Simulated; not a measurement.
Ionisation of the californium ion Cf+, [Rn] 5f10 7s1, to [Rn] 5f10 as the strength of local exchange is varied. All-electron calculation, scalar-relativistic Kohn-Sham, Slater X-alpha exchange (alpha = 2/3 is LDA exchange), no correlation, spin-polarised, spherical densities, finite nucleus; open shells are filled with parallel spins first (spin-orbit coupling, left out, can overturn this in heavy ions); Fermi nuclear charge, rms radius 5.84 fm (estimated from 0.836 A^(1/3) + 0.57 fm). Program: a radial shooting solver on a logarithmic mesh with Libxc functionals.

alpha  E(Cf+) (hartree)  exchange (hartree)  IE (eV)  -e of the level emptied (eV)  <r> of it (bohr)
0.584       -32823.4790           -440.1665   11.596                    8.806 (7s)             3.647
0.667       -32886.6770           -503.7542   12.102                    9.334 (7s)             3.579
0.743       -32944.6586           -562.2012   12.577                    9.834 (7s)             3.518
0.929       -33087.0166           -706.1354   13.785                   11.120 (7s)             3.377
1.05        -33179.9724           -800.4487   14.603                   11.999 (7s)             3.292

NIST Atomic Spectra Database: 12.0 +/- 0.4 eV (semi-empirical). The Delta-SCF value meets it near alpha = 0.65. Open shells are spherical and high-spin; term and fine-structure splittings are not resolved. Spin-orbit splitting is averaged out at the scalar-relativistic level.

Time and hardware: 10 timed runs behind this took 0.34 to 0.37 s of wall time each (median 0.36 s), on one thread (processor not recorded).
